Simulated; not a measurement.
The aim was a calculation of GeTe, triplet, geometry from GFN2-xTB (the spin is typed, not shown lowest) (core potentials on Te) with HF/def2-SVP.

Input for the program:
Input:
```yaml
crystal:
  periodic: [true, true, true]
  atoms:
    - {symbol: Ge, position_ang: [-0.00000000, -0.00000000, -1.58156681]}
    - {symbol: Te, position_ang: [0.00000000, 0.00000000, 0.97327189]}
basis:
  gaussian:
    orbitals: def2-SVP
hamiltonian:
  xc: hf
magnetization: {spin_polarized: true, initial_magnetization: 2}
```

What the program printed (banner, timings and long lists left out):

```
Error: YAML parse error: error: line 2 column 3: crystal: missing field `lattice` (a structure is typed as `lattice` and `atoms`, a molecule's as `atoms` in Å alone, or read from a run's directory, `checkpoint`)
 --> <input>:2:3
  |
1 | crystal:
2 |   periodic: [true, true, true]
  |   ^ crystal: missing field `lattice` (a structure is typed as `lattice` and `atoms`, a molecule's as `atoms` in Å alone, or read from a run's directory, `checkpoint`)
3 |   atoms:
4 |     - {symbol: Ge, position_ang: [-0.00000000, -0.00000000, -1.5815…
  |
```

Q: What went wrong, and how is it mended?

A: periodic was left true beside a Gaussian basis. The program stops before any SCF cycle: `Error: YAML parse error: error: line 2 column 3: crystal: missing field 'lattice' (a structure is typed as 'lattice' and 'atoms', a molecule's as 'atoms' in Å alone, or read from a run's directory, 'checkpoint')`. Mend: periodic: [false, false, false].
```diff
 crystal:
-  periodic: [true, true, true]
+  periodic: [false, false, false]
   atoms:
```
The mended run converges to -2342.09364 Eh.
